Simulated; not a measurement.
Reactions of `CC[SiH2]O[SiH3]`.

Isolated molecules relaxed with PBE0-D4/def2-TZVP; ΔE leaves out vibrations. CCSD(T)/CBS is the MP2 limit (def2-TZVPP, def2-QZVPP) plus CCSD(T) − MP2 in def2-TZVPP, frozen cores. This one scheme is used for every species. DFT in def2-TZVPP. def2 core potentials past Kr. For Br, Sb outer-core shells are correlated without core-valence functions, which leaves a few kJ/mol of doubt a bond. Scalar relativity is left out up to krypton. One conformer a species, not always the lowest.

```json
{"reaction": "`CC[SiH2]O[SiH3]` + `OC(O)[SiH3]` → `OC(O)[SiH2][SiH3]` + `CC[SiH2]O`", "ωB97X-V (kJ/mol)": "101", "CCSD/CBS(def2) (kJ/mol)": "108", "MP2/CBS(def2) (kJ/mol)": "111", "CCSD(T)/CBS(def2) (kJ/mol)": "104"}
{"reaction": "`CC[SiH2]O[SiH3]` + `[CH3][SbH][SH]` → `C[S][SbH][CH3]` + `C[SiH2]O[SiH3]`", "ωB97X-V (kJ/mol)": "3", "CCSD/CBS(def2) (kJ/mol)": "2", "MP2/CBS(def2) (kJ/mol)": "-4", "CCSD(T)/CBS(def2) (kJ/mol)": "0"}
{"reaction": "`CC[SiH2]O[SiH3]` + `CB(O)F` → `CCOB(C)F` + `[SiH3]O[SiH3]`", "ωB97X-V (kJ/mol)": "74", "CCSD/CBS(def2) (kJ/mol)": "79", "MP2/CBS(def2) (kJ/mol)": "86", "CCSD(T)/CBS(def2) (kJ/mol)": "80"}
{"reaction": "`CC[SiH2]O[SiH3]` + `C[Si]Br` → `[SiH3]O[SiH2]Br` + `CC[Si]C`", "ωB97X-V (kJ/mol)": "47", "CCSD/CBS(def2) (kJ/mol)": "45", "MP2/CBS(def2) (kJ/mol)": "45", "CCSD(T)/CBS(def2) (kJ/mol)": "45"}
{"reaction": "`CC[SiH2]O[SiH3]` + H₂ → `[SiH3]O[SiH3]` + `CC`", "ωB97X-V (kJ/mol)": "-23", "CCSD/CBS(def2) (kJ/mol)": "-26", "MP2/CBS(def2) (kJ/mol)": "-15", "CCSD(T)/CBS(def2) (kJ/mol)": "-20"}
```

Largest T1 diagnostic: 0.013, for `OC(O)[SiH2][SiH3]`.

Wall times of runs on species here (2 to 15 atoms): PBE0-D4/def2-TZVPP single point (15 runs), 0.05 to 6.5 s each on 2 to 4 threads, plus one NVIDIA H100 GPU for 2 of the runs; PBE0-D4/def2-TZVP vibrational analysis (11 runs), 0.15 s to 6.1 min each on 2 to 4 threads, plus one NVIDIA H100 GPU for one of the runs. They ran on various AMD EPYC, Arm Neoverse and Intel Xeon processors (where recorded). Some hosts and some GPUs were shared, and the program was a development build.
